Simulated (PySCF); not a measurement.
The aim was a calculation of C₃H₉Al, charge -1, doublet, geometry from GFN2-xTB (such geometries of metal compounds can be far from the true shape) (a state made from the parent by changing its charge; the spin is typed, not shown lowest) (at the intended level of theory its highest filled SCF level lies above zero, so its values depend strongly on the basis, on diffuse functions most of all) with PySCF with PBE0/6-31G*.

The PySCF input:
```python
from pyscf import gto, scf, dft

mol = gto.Mole()
mol.atom = '''
    Al   -0.317006    0.259676    0.465068
    C    -1.207540   -1.446169   -0.339409
    H    -0.652377   -1.914652   -1.165761
    H    -2.213530   -1.244463   -0.737474
    H    -1.344314   -2.239730    0.410732
    C    -0.026401    1.505373   -1.182334
    H     0.535416    1.053518   -2.013434
    H     0.521688    2.423213   -0.920949
    H    -0.976195    1.847507   -1.620503
    C     1.606679   -0.364533    0.974913
    H     2.232467    0.464343    1.338934
    H     2.177697   -0.826922    0.155965
    H     1.603800   -1.106631    1.787586
'''
mol.basis = '6-31g*'
mol.charge = -1
mol.spin = 1
mol.verbose = 4
mol.build()

mf = dft.UKS(mol)
mf.xc = '25*HF + 0.75*PBE, PBE'
mf.kernel()
```

Output, abridged:

```
cycle= 8 E= -1446.82732072938  delta_E= -0.0528  |g|= 2.35  |ddm|= 0.0998
cycle= 9 E= -1446.9367912302  delta_E= -0.109  |g|= 1.14  |ddm|= 1.01
cycle= 10 E= -1447.05938199603  delta_E= -0.123  |g|= 0.723  |ddm|= 0.64
cycle= 11 E= -1447.0930931053  delta_E= -0.0337  |g|= 0.33  |ddm|= 0.482
cycle= 12 E= -1447.07699693938  delta_E= 0.0161  |g|= 0.256  |ddm|= 0.467
cycle= 13 E= -1447.06311851933  delta_E= 0.0139  |g|= 0.281  |ddm|= 0.235
cycle= 14 E= -1447.03868452179  delta_E= 0.0244  |g|= 0.346  |ddm|= 0.33
cycle= 15 E= -1447.0557110199  delta_E= -0.017  |g|= 0.299  |ddm|= 0.219
cycle= 16 E= -1447.08713968477  delta_E= -0.0314  |g|= 0.248  |ddm|= 0.564
cycle= 17 E= -1447.07178516135  delta_E= 0.0154  |g|= 0.278  |ddm|= 0.232
cycle= 18 E= -1447.08818716606  delta_E= -0.0164  |g|= 0.221  |ddm|= 0.169
cycle= 19 E= -1447.09001331619  delta_E= -0.00183  |g|= 0.221  |ddm|= 0.0435
cycle= 20 E= -1447.08847282568  delta_E= 0.00154  |g|= 0.22  |ddm|= 0.0424
cycle= 21 E= -1447.08955379805  delta_E= -0.00108  |g|= 0.218  |ddm|= 0.0161
cycle= 22 E= -1447.12188560048  delta_E= -0.0323  |g|= 0.219  |ddm|= 0.498
cycle= 23 E= -1447.06110192311  delta_E= 0.0608  |g|= 0.276  |ddm|= 0.96
cycle= 24 E= -1447.08676900503  delta_E= -0.0257  |g|= 0.217  |ddm|= 0.395
cycle= 25 E= -1447.087253059  delta_E= -0.000484  |g|= 0.231  |ddm|= 0.0568
cycle= 26 E= -1447.10770865337  delta_E= -0.0205  |g|= 0.216  |ddm|= 0.402
cycle= 27 E= -1447.07418868632  delta_E= 0.0335  |g|= 0.241  |ddm|= 0.624
cycle= 28 E= -1447.07566034515  delta_E= -0.00147  |g|= 0.238  |ddm|= 0.0252
cycle= 29 E= -1447.09887593013  delta_E= -0.0232  |g|= 0.203  |ddm|= 0.398
cycle= 30 E= -1447.15545177462  delta_E= -0.0566  |g|= 0.325  |ddm|= 0.812
cycle= 31 E= -1447.08352387777  delta_E= 0.0719  |g|= 0.22  |ddm|= 1.08
cycle= 32 E= -1447.07821229589  delta_E= 0.00531  |g|= 0.232  |ddm|= 0.0724
cycle= 33 E= -1447.07898914856  delta_E= -0.000777  |g|= 0.231  |ddm|= 0.00998
cycle= 34 E= -1447.07211218034  delta_E= 0.00688  |g|= 0.255  |ddm|= 0.098
cycle= 35 E= -1447.08778453854  delta_E= -0.0157  |g|= 0.204  |ddm|= 0.231
cycle= 36 E= -1447.10879699396  delta_E= -0.021  |g|= 0.182  |ddm|= 0.365
cycle= 37 E= -1447.11236149528  delta_E= -0.00356  |g|= 0.188  |ddm|= 0.0716
cycle= 38 E= -1447.09640907753  delta_E= 0.016  |g|= 0.182  |ddm|= 0.33
cycle= 39 E= -1447.19183323147  delta_E= -0.0954  |g|= 0.412  |ddm|= 1.17
cycle= 40 E= -1447.10339170417  delta_E= 0.0884  |g|= 0.186  |ddm|= 0.99
cycle= 41 E= -1447.11447429715  delta_E= -0.0111  |g|= 0.194  |ddm|= 0.199
cycle= 42 E= -1447.11313217028  delta_E= 0.00134  |g|= 0.191  |ddm|= 0.026
cycle= 43 E= -1447.10161071204  delta_E= 0.0115  |g|= 0.185  |ddm|= 0.222
cycle= 44 E= -1447.11194402322  delta_E= -0.0103  |g|= 0.19  |ddm|=  0.2
cycle= 45 E= -1447.0834174338  delta_E= 0.0285  |g|= 0.211  |ddm|= 0.508
cycle= 46 E= -1447.11529130329  delta_E= -0.0319  |g|= 0.196  |ddm|= 0.569
cycle= 47 E= -1447.10886221114  delta_E= 0.00643  |g|= 0.203  |ddm|= 0.0911
cycle= 48 E= -1447.08663650664  delta_E= 0.0222  |g|=  0.2  |ddm|= 0.531
cycle= 49 E= -1447.15994947546  delta_E= -0.0733  |g|= 0.323  |ddm|= 1.15
cycle= 50 E= -1447.10338739977  delta_E= 0.0566  |g|= 0.191  |ddm|= 0.749
SCF not converged.
SCF energy = -1447.10338739977 after 50 cycles  <S^2> = 0.7503847  2S+1 = 2.0003847
```

Task: Diagnose this run.

Result: Exact exchange was typed in per cent. The run doesn't converge: `SCF not converged.`. Mend: '0.25*HF + 0.75*PBE, PBE'.
```diff
 mf = dft.UKS(mol)
-mf.xc = '25*HF + 0.75*PBE, PBE'
+mf.xc = 'pbe0'
 mf.kernel()
```
The mended run converges to -361.86411 Eh.
